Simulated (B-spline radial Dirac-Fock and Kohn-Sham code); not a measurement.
**X-ray form factors of neptunium in several charge states**

Model: relativistic Hartree-Fock (Dirac-Fock) wave functions, averaged over the configuration. Program: a radial B-spline solver.

Configurations: Np⁸⁺ [Xe] 4f14 5d10 5f1 6s2 6p4; Np⁹⁺ [Xe] 4f14 5d10 5f1 6s2 6p3; Np¹¹⁺ [Xe] 4f14 5d10 6s2 6p2. The first column is f₀ of Np⁸⁺, the others are differences from it.

| s (Å⁻¹) | Np⁸⁺ | Δ Np⁹⁺ | Δ Np¹¹⁺ |
| --- | --- | --- | --- |
| 0 | 85.000 | -1.000 | -3.000 |
| 0.1 | 82.634 | -0.790 | -2.463 |
| 0.2 | 76.631 | -0.351 | -1.299 |
| 0.3 | 69.252 | -0.013 | -0.314 |
| 0.4 | 62.214 | +0.095 | +0.124 |
| 0.5 | 56.116 | +0.060 | +0.161 |
| 0.7 | 46.379 | -0.031 | -0.004 |
| 0.9 | 38.977 | -0.017 | -0.025 |
| 1.1 | 33.252 | +0.007 | -0.007 |
| 1.4 | 26.629 | +0.006 | -0.006 |

Values without a named source are computed, but for edge energies of neutral atoms, which are taken from tables.
